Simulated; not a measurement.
Reactions of `C[Te][SiH](O)F`.

Gas-phase electronic energies from the program, PBE0-D4/def2-TZVP geometries. CBS: MP2 limit from def2 TZ/QZ plus the TZ coupled-cluster correction, frozen cores. This one scheme is used for every species. def2 core potentials past Kr. For Te outer-core shells are correlated without core-valence functions, which leaves a few kJ/mol of doubt a bond. One conformer a species, not always the lowest.

**Question.** Order these by ΔE at CCSD(T)/CBS, lowest first. (Estimate.)
A. `C[Te][SiH](O)F` + `BB(C)C` → `BB(C)CC` + `O[SiH](F)[TeH]`
B. `C[Te][SiH](O)F` + `C#C[SiH3]` → `C#C[SiH2][Te]C` + `O[SiH2]F`
C. `C[Te][SiH](O)F` + BH₃ → `B[Te]C` + `O[SiH2]F`
D. `C[Te][SiH](O)F` + `N[SiH](N)N` → `CN[SiH](N)N` + `O[SiH](F)[TeH]`

**Answer.** C (-0.38 eV), B (-0.08 eV), A (+0.14 eV), D (+0.49 eV).

Largest T1 diagnostic: 0.015, for `B[Te]C`.

Wall times of runs on species here: PBE0-D4/def2-TZVP vibrational analysis (7 runs), 3.5 s to 2.4 min each. They ran on 2 to 4 threads of various Arm Neoverse and Intel Xeon processors (where recorded). Some shared hosts; development build.
